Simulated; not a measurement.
`S[SiH2][CH2][GeH3]` + H–F → `F[SiH2][CH2][GeH3]` + H₂S at 600 K and 1 bar (ligand exchange at the Si–S bond).

Program: an electronic-structure code. Geometries: PBE0-D4/def2-TZVP. ΔE: electronic, gas phase. CBS: MP2 limit from def2 TZ/QZ plus the TZ coupled-cluster correction, frozen cores. This one scheme is used for every species. For Ge outer-core shells are correlated without core-valence functions, which leaves a few kJ/mol of doubt a bond. Scalar relativity is left out up to krypton. Each species was taken in one conformer, which may not be the lowest.

```
             species  CCSD(T)/CBS energy (Eh)  H − E (kJ/mol)  S (J/(mol·K))
`S[SiH2][CH2][GeH3]`              -2805.86196           274.6          486.0
                 H–F               -100.39570            42.3          194.0
`F[SiH2][CH2][GeH3]`              -2507.31330           249.2          459.3
                 H₂S               -398.97279            60.8          230.9
```

H − E and S are ideal-gas, rigid-rotor, harmonic terms from PBE0-D4/def2-TZVP, for one conformer and one mirror image of each species. 1 Eh = 2625.50 kJ/mol, R = 8.31446 J/(mol·K).

**Question.** By hand: ΔE, ΔH, ΔS and ΔG.

**Answer.** ΔE = (-2507.31330) + (-398.97279) − (-2805.86196) − (-100.39570) = -0.02843 Eh = -74.6 kJ/mol. Δ(H − E) = 249.2 + 60.8 − 274.6 − 42.3 = -6.9, so ΔH = -81.5 kJ/mol. ΔS = 459.3 + 230.9 − 486.0 − 194.0 = 10.2 J/(mol·K). ΔG = -81.5 − 600 × (10.2)/1000 = -87.6 kJ/mol.

**Question.** By hand: the equilibrium constant, and the temperature at which ΔG would vanish if ΔH and ΔS stayed fixed.

**Answer.** log₁₀ K = −ΔG/(RT ln 10) = 7.6. ΔH and −TΔS have one sign here, so there is no such temperature.

The number of gas molecules stays the same, so ΔS is small and ΔH decides. A doubt of 5 kJ/mol in ΔE shifts log₁₀ K by 0.4 here. Other conformers and mirror images would add mixing entropy, several J/(mol·K) or more a flexible species. Modes under 60 cm⁻¹, often nearly free rotors, make the harmonic entropy too high. These are equilibria of isolated gas molecules and say nothing of rates. Largest T1 diagnostic: 0.011 (customary marks: 0.02 for closed shells, 0.045 for open ones).

ΔS is within the doubt of such terms, so its sign, and with it that verdict, could turn.

Wall times of runs on species here (2 to 12 atoms): PBE0-D4/def2-TZVP relaxation (4 runs), 0.6 to 24 s each; PBE0-D4/def2-TZVP vibrational analysis (4 runs), 1.2 s to 2.8 min each. They ran on 2 to 4 threads of Intel Xeon Platinum 8581C (where recorded). Some hosts were shared, so the times are rough. The program was a development build.
